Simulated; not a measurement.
Reactions of CH$_{2}$BFO, SMILES `FB1CO1`.

Computed with an electronic-structure code on PBE0-D4/def2-TZVP structures; ΔE is electronic, products minus reactants. CCSD(T)/CBS is the MP2 limit (def2-TZVPP, def2-QZVPP) plus CCSD(T) − MP2 in def2-TZVPP, frozen cores. This one scheme is used for every species. Double bonds are as drawn, so ΔE can hold a change between cis and trans. Elements past krypton have def2 core potentials. For Ga, In, Se, Sn outer-core shells are correlated without core-valence functions, which leaves a few kJ/mol of doubt a bond. Scalar relativity is left out up to krypton. One conformer a species, not always the lowest.

Q: Order these by ΔE at CCSD(T)/CBS, lowest first. (Estimate.)
A. `FB1CO1` + `B[SiH]1CO1` → `BB1CO1` + `F[SiH]1CO1`
B. `FB1CO1` + `C#C/C=C\[SiH3]` → `[SiH3]B1CO1` + `C#C/C=C/F`
C. `FB1CO1` + `C[BH][InH2]` → `[InH2][B]1CO1` + `CBF`
D. `FB1CO1` + `N[SiH](N)S` → `NB1CO1` + `N[SiH](F)S`
E. `FB1CO1` + `C=[CH][SnH2][CH3]` → `B1CO1` + `C=[CH][SnH]([CH3])[F]`
F. `FB1CO1` + `C[Se][Ga]([F])[F]` → `C[Se]B1CO1` + `[F][Ga]([F])[F]`
G. `FB1CO1` + `BOCO[SiH3]` → `BOB1CO1` + `FCO[SiH3]`

A: D (-69.9 kJ/mol), C (-56.1 kJ/mol), A (-39.9 kJ/mol), G (+29.9 kJ/mol), E (+44.1 kJ/mol), F (+95.6 kJ/mol), B (+200.7 kJ/mol).

Largest T1 diagnostic: 0.018, for `B[SiH]1CO1`.

Wall times of runs on species here (4 to 12 atoms): PBE0-D4/def2-TZVPP single point (22 runs), 0.7 to 4.7 s each; PBE0-D4/def2-TZVP vibrational analysis (20 runs), 17 s to 3.2 min each. They ran on 2 to 4 threads of various AMD EPYC, Arm Neoverse and Intel Xeon processors (where recorded). Some hosts were shared with other jobs. The program was a development build.
